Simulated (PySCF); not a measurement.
Atom-mapped SMILES (the numbers label the heavy atoms): `[CH3:1]/[C:2]([SiH3:3])=[C:4](/[Cl:5])[CH2:6][CH:7]([Cl:8])[Cl:9]` (H(Xn): hydrogen on atom n).

Theory: geometry: GFN2-xTB, σ from GIAO-PBE0/pcSseg-1, in PySCF 2.14.0 with density-fitted response routines (relativity neglected, one computed conformer, isolated molecule, equivalent nuclei averaged).

References, each an isolated molecule treated in the same way: ¹³C (σref 186.93), ¹H (σref 31.72), ²⁹Si (σref 349.16) against TMS; ³⁵Cl (σref 949.78) against HCl.

```tsv
atoms	nucleus	count	δ (ppm)
H(C6)	¹H	2	3.06
Cl5	³⁵Cl	1	278
C4	¹³C	1	?
C6	¹³C	1	?
H(C7)	¹H	1	6.17
Cl8/Cl9	³⁵Cl	2	266
C1	¹³C	1	20.8
H(C1)	¹H	3	2.22
C7	¹³C	1	?
H(Si3)	¹H	3	4.27
C2	¹³C	1	?
Si3	²⁹Si	1	-69.3
```

Fill in the missing shifts.

Answers


- C4: 149.5 ppm, fully substituted alkene carbon; as expected for a trigonal carbon in a double bond
- C2: 141.6 ppm, fully substituted alkene carbon; an sp2 carbon of a C=C bond
- C7: 85.8 ppm, sp3 CH bonded to 2 Cl; 2 electronegative neighbours deshield it
- C6: 53.0 ppm, allylic sp3 CH2; saturated and bonded to C and H only

Carbons that carry Cl, above all several Cl atoms, come out too deshielded, partly because spin–orbit coupling is missing. Shifts are as computed. Against solution values, carbons near 30 ppm lie about +3 ppm off and those near 130 ppm about +5 ppm; carbons on Cl a further +6 ppm. Of 1211 compounds with measured shifts, 218 miss one by over three times the rms of a fit or turn the order of signals round; such compounds aren't used in these exercises.

Cost: the PBE0/pcSseg-1 NMR shielding run behind this (18 atoms in its input) took 94 s on one thread of Arm Neoverse N1, with a peak memory of 1.1 GiB. The host was shared, so the time is rough.
